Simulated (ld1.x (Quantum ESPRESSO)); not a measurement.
**Scattering properties, TM potential for curium (Cm)**

* Element: curium
* Generator: ld1.x (Quantum ESPRESSO) 7.5
* Type: norm-conserving Troullier–Martins (Kleinman–Bylander form)
* Functional: PBE
* Relativity: scalar-relativistic
* Frozen core: [Xe] 4f14 5d10
* Valence charge: 18
* Reference configuration: 5f7 6s2 6p6 6d1 7s1 7p1
* Partial waves: 6p (bound): rc 2.15 bohr; 6d (bound): rc 2.10 bohr; 5f (bound): rc 1.45 bohr; 6s (bound): rc 2.00 bohr
* Local potential: the s channel
* Core correction: none

Occupied shells without a wave of their own: 7p, 7s. They enter only through the test configuration that unscreens the potential.

The phase is arctan(r·u′/u) with u = r·R(r), unwrapped; energies in Ry, scanned from -6 to 5 Ry. A pole is an energy at which the radial function vanishes at the test radius. The pseudo phase is shifted by a multiple of π to meet the all-electron one at the reference energy, and phase errors are pseudo minus all-electron; the curves can meet again beyond the range given. Levels narrower than the energy grid can be missing from the lists of poles.

```
channel  radius (bohr)  reference energy (Ry)  poles, all-electron  poles, pseudo  unbroken range about the reference energy with phases within 0.05 rad  phase error 1 Ry above the reference energy (rad)
      s           2.35                  -4.24                -3.94    -3.94, 3.10                                                             below -1.3                                             -0.006
      p           2.35                  -2.02                -1.14          -1.16                                                              below 1.1                                             -0.005
      d           2.35                  -0.23                 2.28           2.15                                                              below 4.0                                             -0.005
      f           2.35                  -0.62                -0.38          -0.38                                                              below 1.8                                             -0.008
```

The potential misses its own reference levels by up to 1.0 eV, so it is not fit for use.

Phases in the p channel:

```
E (Ry)  all-electron  pseudo
 -6.00         1.357   1.357
 -5.74         1.349   1.348
 -5.48         1.340   1.339
 -5.22         1.329   1.328
 -4.96         1.316   1.315
 -4.70         1.301   1.299
 -4.44         1.283   1.280
 -4.18         1.260   1.257
 -3.92         1.229   1.226
 -3.66         1.188   1.184
 -3.40         1.127   1.122
 -3.14         1.027   1.021
 -2.88         0.838   0.829
 -2.62         0.402   0.390
 -2.36        -0.460  -0.466
 -2.10        -1.073  -1.073
 -1.84        -1.330  -1.330
 -1.58        -1.457  -1.459
 -1.32        -1.533  -1.536
 -1.06        -1.585  -1.589
 -0.80        -1.624  -1.630
 -0.54        -1.656  -1.664
 -0.28        -1.684  -1.694
 -0.02        -1.709  -1.723
  0.24        -1.734  -1.752
  0.50        -1.758  -1.782
  0.76        -1.784  -1.817
  1.02        -1.813  -1.856
  1.28        -1.845  -1.905
  1.54        -1.882  -1.969
  1.80        -1.927  -2.058
  2.06        -1.985  -2.190
  2.32        -2.060  -2.402
  2.58        -2.163  -2.760
  2.84        -2.313  -3.277
  3.10        -2.538  -3.761
  3.36        -2.871  -4.072
  3.62        -3.289  -4.257
  3.88        -3.678  -4.373
  4.14        -3.958  -4.452
  4.40        -4.143  -4.508
  4.66        -4.267  -4.551
  4.92        -4.354  -4.585
```

Timing: the calculation behind this took 2.8 s of wall time on one thread (processor not recorded).
